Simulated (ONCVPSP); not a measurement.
## Building the ONCV potential for neptunium (PBE, scalar-relativistic).

ONCVPSP 4.0.1 input, shortened (lines: element, Z, core and valence counts, functional; n l f; lmax; l rc ep ncon nbas qcut; lloc lpopt rc5 dvloc0; l nproj debl; icmod fcfact rcfact), PBE, scalar-relativistic:

```
  Np 93.00   14    4        4      upf
    1    0    2.00
    2    0    2.00
    2    1    6.00
    3    0    2.00
    3    1    6.00
    3    2   10.00
    4    0    2.00
    4    1    6.00
    4    2   10.00
    4    3   14.00
    5    0    2.00
    5    1    6.00
    5    2   10.00
    6    0    2.00
    5    3    4.00
    6    1    6.00
    6    2    1.00
    7    0    2.00
    3
    0    3.50    0.00    4    7    2.30
    1    2.85    0.00    4    8    4.20
    2    2.50    0.00    5    8    3.30
    3    1.60    0.00    5    9    9.20
    4    5    1.10    3.00
    0    2    1.40
    1    2    1.00
    2    2    2.40
    3    1    2.90
    4    0.55    0.00
```

All-electron outer shells of the reference configuration (PBE, scalar-relativistic, ld1.x):

```tsv
shell	level (eV)	outermost node (bohr)	outermost maximum (bohr)
6s	-49.96	0.76	1.32
6p	-23.99	0.87	1.58
7s	-4.30	1.71	3.42
5f	-4.27	0.43	1.02
6d	-2.26	1.05	2.35
```

Question: Is a potential produced?

Answer: No. ONCVPSP 4.0.1 stopped with "ERROR pspot: first pseudo wave function has node, program will stop": the optimised pseudo-wave of the first projector has a node, so the radial equation cannot be inverted for a potential. It happened in the s channel.

The ONCVPSP run behind this lasted 0.48 s of wall time on one thread (processor not recorded).
